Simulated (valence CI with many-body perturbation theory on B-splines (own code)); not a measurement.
# E1 transitions of Md LXXI

Computed by relativistic CI+MBPT: three valence electrons over a frozen Dirac-Fock core [Ar] 3d10, radial functions for each j: 11 s, 11 p, 9 d, 7 f, 5 g, 2 h, 1 i, with the one-electron correlation potential Σ1 (screened to all orders), the two-electron term Σ2, the three-electron term Σ3, Breit, model QED; selected single and double excitations, second order for the rest (own B-spline code, finite nucleus).

The last digits are not significant, and no measured levels were compared; by estimate large intervals hold to a few tenths of a per cent, small ones and those within an open d or f shell to about a per cent.

Lines 101 to 150 of 280 in falling wavelength, among levels below 1807.3 eV, chosen from the strongest by gf and those to the six lowest levels. Wavelengths and rates use the calculated energies. Electric multipoles are in the length gauge, E1 and E2 with the static RPA response of the core. Weak lines are less certain than strong ones. Lines between different terms over intervals too small for the method are left out, as are lines whose strength nearly cancels. The highest levels of a list are the least certain.

Levels are named by their leading jj configuration (3d3/2^4 stands for four electrons in 3d with j = 3/2), which in mixed levels can hold well under half, so a name can repeat and another be missing. Letters in brackets count levels of one name in rising energy.

| λ vac (Å) | Upper | Lower | A (s⁻¹) | S (a.u.) |
| --- | --- | --- | --- | --- |
| 34.19 | (4s 4p3/2 4d5/2) J=3/2 [b] | (4s 4p3/2^2) J=3/2 | 1.99e+11 | 1.57e-02 |
| 34.12 | (4s 4p1/2 4d5/2) J=7/2 | (4s 4p1/2 4p3/2) J=5/2 | 1.07e+12 | 1.67e-01 |
| 34.01 | (4s^2 4d5/2) J=5/2 | (4s^2 4p3/2) J=3/2 | 1.35e+12 | 1.57e-01 |
| 33.86 | (4p1/2 4p3/2 4d5/2) J=5/2 [b] | (4p1/2 4p3/2^2) J=5/2 | 2.58e+11 | 2.97e-02 |
| 33.84 | (4s 4p1/2 4d5/2) J=5/2 [a] | (4s 4p1/2 4p3/2) J=3/2 [a] | 1.24e+12 | 1.43e-01 |
| 33.83 | (4s 4p1/2 4f5/2) J=3/2 | (4s 4p1/2 4d3/2) J=1/2 | 6.93e+11 | 5.30e-02 |
| 33.82 | (4p1/2 4p3/2 4d5/2) J=7/2 [b] | (4p1/2 4p3/2^2) J=5/2 | 1.88e+12 | 2.87e-01 |
| 33.77 | (4s^2 4f5/2) J=5/2 | (4s^2 4d3/2) J=3/2 | 7.55e+11 | 8.62e-02 |
| 33.76 | (4s 4p3/2 4d5/2) J=3/2 [b] | (4s 4p3/2^2) J=1/2 | 1.12e+12 | 8.54e-02 |
| 33.74 | (4s 4p3/2 4d5/2) J=5/2 [b] | (4s 4p3/2^2) J=3/2 | 2.26e+12 | 2.57e-01 |
| 33.69 | (4p1/2 4p3/2 4d5/2) J=5/2 [b] | (4p1/2 4p3/2^2) J=3/2 | 2.08e+12 | 2.35e-01 |
| 33.66 | (4s 4p3/2 4d5/2) J=7/2 [a] | (4s 4p3/2^2) J=5/2 | 1.25e+12 | 1.88e-01 |
| 33.47 | (4s 4p3/2 4d5/2) J=3/2 [a] | (4s 4p3/2^2) J=5/2 | 2.26e+11 | 1.67e-02 |
| 33.29 | (4s 4p1/2 4d5/2) J=5/2 [b] | (4s 4p1/2 4p3/2) J=5/2 | 2.44e+11 | 2.66e-02 |
| 33.28 | (4p1/2 4p3/2 4d5/2) J=3/2 [b] | (4p1/2 4p3/2^2) J=5/2 | 1.37e+11 | 9.97e-03 |
| 33.08 | (4s 4p1/2 4d5/2) J=3/2 | (4s 4p1/2 4p3/2) J=5/2 | 3.38e+10 | 2.41e-03 |
| 32.75 | (4p1/2^2 4f5/2) J=5/2 | (4p1/2^2 4d3/2) J=3/2 | 9.53e+11 | 9.92e-02 |
| 32.73 | (4s 4p1/2 4f5/2) J=7/2 | (4s 4p1/2 4d3/2) J=5/2 | 8.47e+11 | 1.17e-01 |
| 32.57 | (4s 4p3/2 4d5/2) J=7/2 [b] | (4s 4p3/2^2) J=5/2 | 1.09e+12 | 1.48e-01 |
| 32.55 | (4s 4p1/2 4f5/2) J=5/2 [a] | (4s 4p1/2 4d3/2) J=3/2 [a] | 9.21e+11 | 9.40e-02 |
| 32.12 | (4s 4p1/2 4f5/2) J=5/2 [b] | (4s 4p1/2 4d3/2) J=5/2 | 1.97e+11 | 1.93e-02 |
| 32.09 | (4s 4p1/2 4d5/2) J=5/2 [b] | (4s 4p1/2 4p3/2) J=3/2 [a] | 1.14e+10 | 1.11e-03 |
| 31.89 | (4s 4p1/2 4d5/2) J=3/2 | (4s 4p1/2 4p3/2) J=3/2 [a] | 1.21e+11 | 7.73e-03 |
| 27.82 | (4s^2 4f5/2) J=5/2 | (4s 4p1/2 4p3/2) J=3/2 [b] | 7.47e+10 | 4.76e-03 |
| 26.76 | (4s^2 4f5/2) J=5/2 | (4s 4p1/2 4p3/2) J=5/2 | 2.35e+06 | 1.33e-07 |
| 25.98 | (4s^2 4f5/2) J=5/2 | (4s 4p1/2 4p3/2) J=3/2 [a] | 2.80e+09 | 1.45e-04 |
| 24.96 | (4s^2 4f7/2) J=7/2 | (4s 4p1/2 4p3/2) J=5/2 | 1.63e+07 | 9.99e-07 |
| 20.47 | (4p1/2^2 4d3/2) J=3/2 | (4s^2 4p3/2) J=3/2 | 5.05e+08 | 8.55e-06 |
| 18.15 | (4s 4p1/2 4p3/2) J=3/2 [a] | (4s^2 4p1/2) J=1/2 | 1.01e+11 | 1.19e-03 |
| 18.10 | (4p1/2 4p3/2 4d5/2) J=7/2 [a] | (4s 4p1/2 4d5/2) J=5/2 [b] | 4.77e+11 | 1.12e-02 |
| 18.06 | (4s 4p3/2 4d5/2) J=5/2 [a] | (4s^2 4d5/2) J=5/2 | 1.75e+12 | 3.06e-02 |
| 17.96 | (4s 4p3/2^2) J=5/2 | (4s^2 4p3/2) J=3/2 | 2.80e+12 | 4.81e-02 |
| 17.90 | (4p1/2 4p3/2 4d5/2) J=3/2 [a] | (4s 4p1/2 4d5/2) J=3/2 | 4.10e+12 | 4.64e-02 |
| 17.86 | (4s 4p3/2 4d5/2) J=7/2 [a] | (4s^2 4d5/2) J=5/2 | 9.46e+11 | 2.13e-02 |
| 17.86 | (4p1/2 4p3/2 4d5/2) J=7/2 [a] | (4s 4p1/2 4d5/2) J=7/2 | 4.71e+11 | 1.06e-02 |
| 17.84 | (4p1/2 4p3/2^2) J=3/2 | (4s 4p1/2 4p3/2) J=1/2 | 5.68e+12 | 6.36e-02 |
| 17.80 | (4s 4p3/2 4d5/2) J=3/2 [a] | (4s^2 4d5/2) J=5/2 | 1.09e+12 | 1.22e-02 |
| 17.78 | (4p1/2 4p3/2 4d5/2) J=5/2 [a] | (4s 4p1/2 4d5/2) J=5/2 [b] | 4.06e+12 | 6.75e-02 |
| 17.76 | (4p1/2 4p3/2^2) J=3/2 | (4s 4p1/2 4p3/2) J=3/2 [b] | 9.52e+11 | 1.05e-02 |
| 17.73 | (4p1/2 4p3/2 4d5/2) J=9/2 | (4s 4p1/2 4d5/2) J=7/2 | 4.76e+12 | 1.31e-01 |
| 17.72 | (4p1/2 4p3/2^2) J=5/2 | (4s 4p1/2 4p3/2) J=3/2 [b] | 5.43e+12 | 8.95e-02 |
| 17.67 | (4p1/2 4p3/2 4d3/2) J=5/2 [a] | (4s 4p1/2 4d3/2) J=5/2 | 2.46e+12 | 4.03e-02 |
| 17.58 | (4p1/2 4p3/2 4d5/2) J=7/2 [a] | (4s 4p1/2 4d5/2) J=5/2 [a] | 6.54e+12 | 1.40e-01 |
| 17.58 | (4p1/2 4p3/2 4d3/2) J=3/2 [a] | (4s 4p1/2 4d3/2) J=5/2 | 1.65e+12 | 1.77e-02 |
| 17.55 | (4p1/2 4p3/2 4d5/2) J=5/2 [a] | (4s 4p1/2 4d5/2) J=7/2 | 1.38e+12 | 2.22e-02 |
| 17.55 | (4s 4p3/2 4d5/2) J=7/2 [b] | (4s^2 4d5/2) J=5/2 | 9.53e+12 | 2.03e-01 |
| 17.53 | (4p1/2 4p3/2 4d3/2) J=3/2 [b] | (4s 4p1/2 4d3/2) J=3/2 [b] | 1.79e+12 | 1.90e-02 |
| 17.49 | (4p1/2 4p3/2 4d5/2) J=5/2 [b] | (4s 4p1/2 4d5/2) J=3/2 | 2.53e+12 | 4.01e-02 |
| 17.49 | (4p1/2 4p3/2 4d3/2) J=5/2 [b] | (4s 4p1/2 4d3/2) J=3/2 [b] | 7.49e+12 | 1.19e-01 |
| 17.49 | (4s 4p3/2 4d3/2) J=3/2 [b] | (4s^2 4d3/2) J=3/2 | 7.27e+12 | 7.67e-02 |

The run behind this needed 98 s of wall time on one thread of Arm Neoverse V2. The host was shared with other jobs.
